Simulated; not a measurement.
Total energies of GaH2(CF3) (CH2F3Ga) from the program at PBE-D4/def2-TZVP, gas phase (1 Eh = 27.2114 eV = 2625.5 kJ/mol). The reference geometry is relaxed at r2SCAN-D4/def2-SVP.

| atom | x (Å) | y (Å) | z (Å) |
| --- | --- | --- | --- |
| Ga1 | 0.2948 | 0.8496 | -0.7443 |
| H2 | -0.8604 | 1.5055 | -1.5556 |
| H3 | 1.7890 | 1.2836 | -0.7818 |
| C4 | -0.2040 | -0.6449 | 0.5105 |
| F5 | -1.2558 | -1.3847 | 0.0951 |
| F6 | -0.5626 | -0.0972 | 1.7059 |
| F7 | 0.7990 | -1.5119 | 0.7703 |

```json
{"state": "charge 0 singlet", "geometry": "reference", "energy (Eh)": "-2263.20298"}
{"state": "charge 1 doublet", "geometry": "reference", "energy (Eh)": "-2262.81381"}
{"state": "charge 1 doublet", "geometry": "relaxed at r2SCAN-D4/def2-SVP", "energy (Eh)": "-2262.85442"}
{"state": "free Ga atom (doublet)", "geometry": "–", "energy (Eh)": "-1924.51515"}
{"state": "free H atom (doublet)", "geometry": "–", "energy (Eh)": "-0.49962"}
{"state": "free C atom (triplet)", "geometry": "–", "energy (Eh)": "-37.79597"}
{"state": "free F atom (doublet)", "geometry": "–", "energy (Eh)": "-99.66912"}
```

Work out the vertical ionisation energy to the doublet.

E(charge 1 doublet) − E(charge 0 singlet) = -2262.81381 − (-2263.20298) = 0.38917 Eh = 10.59 eV. For comparison, −ε of the highest occupied level is 7.23 eV at this level, 3.36 eV less.

How much does the charge 1 doublet relax, and what is the adiabatic ionisation energy?

Relaxation: -2262.81381 − (-2262.85442) = 0.04061 Eh = 1.11 eV. Adiabatic ionisation energy: 0.34856 Eh = 9.48 eV, without zero-point energy. 

What is the binding energy per atom against free atoms?

Atoms: 1 × (-1924.51515) + 2 × (-0.49962) + 1 × (-37.79597) + 3 × (-99.66912) = -2262.31772 Eh. Binding: -2262.31772 − (-2263.20298) = 0.88526 Eh = 24.09 eV, or 3.44 eV for each of 7 atoms (no zero-point energy, no counterpoise term).

At PBE-D4/def2-TZVP the gap within one spin of the charge 1 doublet nearly closes, so an electron or hole may be smeared out by delocalisation error.

Run times: 3 timed runs behind this (PBE-D4/def2-TZVP single point; inputs of 7 atoms) took 1.6 to 3.4 s of wall time each, on 4 threads of Arm Neoverse V1. Launch command: `dft run in.yaml --threads 4 --pin off --events-out ev --progress --plain --max-ram 3916MiB`. The hosts were shared, and the program was a development build.
